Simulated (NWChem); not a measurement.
Species: BH2OCl2F; SMILES of its parts FB(Cl)Cl.O

```xyz
7

B      0.2116     0.0346     0.1839
F      1.0193    -0.0035     1.2687
Cl    -0.6556     1.5834    -0.0780
Cl    -0.7633    -1.4895    -0.0799
O      1.3321    -0.0818    -1.0663
H      1.2100    -0.9752    -1.4310
H      2.2137    -0.0458    -0.6613
```
Atoms are numbered in this order, from 1.

Level: PBE0/def2-SVP (NWChem), optimised geometry, unscaled harmonic frequencies. 

Question: List the harmonic frequencies with IR intensities, and the thermochemistry.

Answer: 
```
frequency (cm⁻¹)  IR intensity (km/mol)
----------------  ---------------------
121                                53.4
222                                 5.8
245                                 7.3
317                                 6.9
356                                 4.6
368                                 3.8
485                                34.8
602                               303.3
657                               178.1
787                                65.3
966                               393.7
1219                              292.7
1583                              102.6
3740                               84.6
3847                              212.3
```

| Quantity | Value |
|---|---|
| zero-point energy | 22.2 kcal/mol |
| thermal correction to the enthalpy at 298.15 K (with zero-point energy) | 26.7 kcal/mol |
| heat capacity Cv | 20.8 cal/(mol K) |
| entropy at 298.15 K and 1 atm (symmetry number 1) | 79.8 cal/(mol K) |
| dipole moment | 5.06 D |

Rigid rotor and harmonic oscillator.
